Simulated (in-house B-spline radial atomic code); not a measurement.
Whole-atom quantities along the 76-electron series, configuration 1s2 2s2 2p6 3s2 3p6 3d10 4s2 4p6 4d10 4f14 5s2 5p6 5d3/2(4) 5d5/2(4). Breit and QED terms are first order and not part of the total energy; the density at the nucleus is averaged over the nuclear charge. Computed with a radial B-spline atomic code at the basis-set limit: Dirac-Hartree-Fock, jj configuration that fills j = l - 1/2 first, finite nuclei.

For ions that NIST doesn't list, the configuration is carried over from the isoelectronic series.

```json
{"ion": "Cf22+", "Z": "98", "E/Z² (Eh)": "-3.4251", "Σ<r²> (bohr²)": "11.913", "n(0)/Z³ (bohr⁻³)": "9.4292", "Lamb diamagnetic shielding (ppm)": "15369.1", "repulsion over attraction": "0.11989", "Breit energy (eV)": "1254.1", "vacuum polarisation (eV)": "-317.83"}
{"ion": "Es23+", "Z": "99", "E/Z² (Eh)": "-3.4454", "Σ<r²> (bohr²)": "11.437", "n(0)/Z³ (bohr⁻³)": "9.9415", "Lamb diamagnetic shielding (ppm)": "15654.3", "repulsion over attraction": "0.11849", "Breit energy (eV)": "1302.32", "vacuum polarisation (eV)": "-338.71"}
{"ion": "Fm24+", "Z": "100", "E/Z² (Eh)": "-3.4658", "Σ<r²> (bohr²)": "10.989", "n(0)/Z³ (bohr⁻³)": "10.454", "Lamb diamagnetic shielding (ppm)": "15944.9", "repulsion over attraction": "0.11709", "Breit energy (eV)": "1352.06", "vacuum polarisation (eV)": "-360.88"}
{"ion": "Md25+", "Z": "101", "E/Z² (Eh)": "-3.4863", "Σ<r²> (bohr²)": "10.568", "n(0)/Z³ (bohr⁻³)": "11.036", "Lamb diamagnetic shielding (ppm)": "16242.1", "repulsion over attraction": "0.1157", "Breit energy (eV)": "1403.43", "vacuum polarisation (eV)": "-384.71"}
{"ion": "No26+", "Z": "102", "E/Z² (Eh)": "-3.5071", "Σ<r²> (bohr²)": "10.172", "n(0)/Z³ (bohr⁻³)": "11.657", "Lamb diamagnetic shielding (ppm)": "16545.7", "repulsion over attraction": "0.1143", "Breit energy (eV)": "1456.46", "vacuum polarisation (eV)": "-410.2"}
{"ion": "Lr27+", "Z": "103", "E/Z² (Eh)": "-3.5279", "Σ<r²> (bohr²)": "9.7972", "n(0)/Z³ (bohr⁻³)": "12.259", "Lamb diamagnetic shielding (ppm)": "16855.3", "repulsion over attraction": "0.11291", "Breit energy (eV)": "1511.15", "vacuum polarisation (eV)": "-437.19"}
{"ion": "Rf28+", "Z": "104", "E/Z² (Eh)": "-3.5489", "Σ<r²> (bohr²)": "9.4435", "n(0)/Z³ (bohr⁻³)": "12.966", "Lamb diamagnetic shielding (ppm)": "17172.8", "repulsion over attraction": "0.11151", "Breit energy (eV)": "1567.68", "vacuum polarisation (eV)": "-466.36"}
{"ion": "Db29+", "Z": "105", "E/Z² (Eh)": "-3.5702", "Σ<r²> (bohr²)": "9.1087", "n(0)/Z³ (bohr⁻³)": "13.722", "Lamb diamagnetic shielding (ppm)": "17497.9", "repulsion over attraction": "0.11011", "Breit energy (eV)": "1626.06", "vacuum polarisation (eV)": "-497.61"}
{"ion": "Sg30+", "Z": "106", "E/Z² (Eh)": "-3.5917", "Σ<r²> (bohr²)": "8.7915", "n(0)/Z³ (bohr⁻³)": "14.533", "Lamb diamagnetic shielding (ppm)": "17831.1", "repulsion over attraction": "0.10871", "Breit energy (eV)": "1686.36", "vacuum polarisation (eV)": "-531.1"}
{"ion": "Bh31+", "Z": "107", "E/Z² (Eh)": "-3.6134", "Σ<r²> (bohr²)": "8.4905", "n(0)/Z³ (bohr⁻³)": "15.402", "Lamb diamagnetic shielding (ppm)": "18172.8", "repulsion over attraction": "0.1073", "Breit energy (eV)": "1748.67", "vacuum polarisation (eV)": "-567.02"}
{"ion": "Hs32+", "Z": "108", "E/Z² (Eh)": "-3.6353", "Σ<r²> (bohr²)": "8.2047", "n(0)/Z³ (bohr⁻³)": "16.365", "Lamb diamagnetic shielding (ppm)": "18524", "repulsion over attraction": "0.1059", "Breit energy (eV)": "1813.1", "vacuum polarisation (eV)": "-605.74"}
{"ion": "Mt33+", "Z": "109", "E/Z² (Eh)": "-3.6575", "Σ<r²> (bohr²)": "7.9329", "n(0)/Z³ (bohr⁻³)": "17.253", "Lamb diamagnetic shielding (ppm)": "18882.5", "repulsion over attraction": "0.1045", "Breit energy (eV)": "1879.54", "vacuum polarisation (eV)": "-646.49"}
{"ion": "Ds34+", "Z": "110", "E/Z² (Eh)": "-3.6799", "Σ<r²> (bohr²)": "7.6743", "n(0)/Z³ (bohr⁻³)": "18.252", "Lamb diamagnetic shielding (ppm)": "19251.7", "repulsion over attraction": "0.1031", "Breit energy (eV)": "1948.28", "vacuum polarisation (eV)": "-690.49"}
{"ion": "Rg35+", "Z": "111", "E/Z² (Eh)": "-3.7027", "Σ<r²> (bohr²)": "7.4278", "n(0)/Z³ (bohr⁻³)": "19.414", "Lamb diamagnetic shielding (ppm)": "19632.9", "repulsion over attraction": "0.10169", "Breit energy (eV)": "2019.49", "vacuum polarisation (eV)": "-738.3"}
{"ion": "Cn36+", "Z": "112", "E/Z² (Eh)": "-3.7258", "Σ<r²> (bohr²)": "7.1928", "n(0)/Z³ (bohr⁻³)": "20.604", "Lamb diamagnetic shielding (ppm)": "20024.5", "repulsion over attraction": "0.10027", "Breit energy (eV)": "2093.11", "vacuum polarisation (eV)": "-789.36"}
{"ion": "Fl38+", "Z": "114", "E/Z² (Eh)": "-3.7732", "Σ<r²> (bohr²)": "6.7541", "n(0)/Z³ (bohr⁻³)": "23.277", "Lamb diamagnetic shielding (ppm)": "20844.9", "repulsion over attraction": "0.097442", "Breit energy (eV)": "2248.24", "vacuum polarisation (eV)": "-903.56"}
{"ion": "Mc39+", "Z": "115", "E/Z² (Eh)": "-3.7974", "Σ<r²> (bohr²)": "6.5492", "n(0)/Z³ (bohr⁻³)": "24.83", "Lamb diamagnetic shielding (ppm)": "21276.2", "repulsion over attraction": "0.096016", "Breit energy (eV)": "2330.09", "vacuum polarisation (eV)": "-967.79"}
{"ion": "Lv40+", "Z": "116", "E/Z² (Eh)": "-3.8221", "Σ<r²> (bohr²)": "6.3531", "n(0)/Z³ (bohr⁻³)": "26.424", "Lamb diamagnetic shielding (ppm)": "21720.7", "repulsion over attraction": "0.09459", "Breit energy (eV)": "2414.82", "vacuum polarisation (eV)": "-1036.48"}
{"ion": "Ts41+", "Z": "117", "E/Z² (Eh)": "-3.8473", "Σ<r²> (bohr²)": "6.1653", "n(0)/Z³ (bohr⁻³)": "28.199", "Lamb diamagnetic shielding (ppm)": "22181.6", "repulsion over attraction": "0.093155", "Breit energy (eV)": "2502.79", "vacuum polarisation (eV)": "-1111.03"}
{"ion": "Og42+", "Z": "118", "E/Z² (Eh)": "-3.8729", "Σ<r²> (bohr²)": "5.9854", "n(0)/Z³ (bohr⁻³)": "30.116", "Lamb diamagnetic shielding (ppm)": "22659.2", "repulsion over attraction": "0.091715", "Breit energy (eV)": "2594.08", "vacuum polarisation (eV)": "-1191.54"}
```

With what power of Z does the column «vacuum polarisation (eV)» change over this range?

A fit of the logarithm of its size against log Z from Z = 98 to 118 has slope 7.11.

Cost: 20 timed runs behind this needed 0.69 to 1.2 s of wall time each (median 1.1 s), on one thread (processor not recorded).
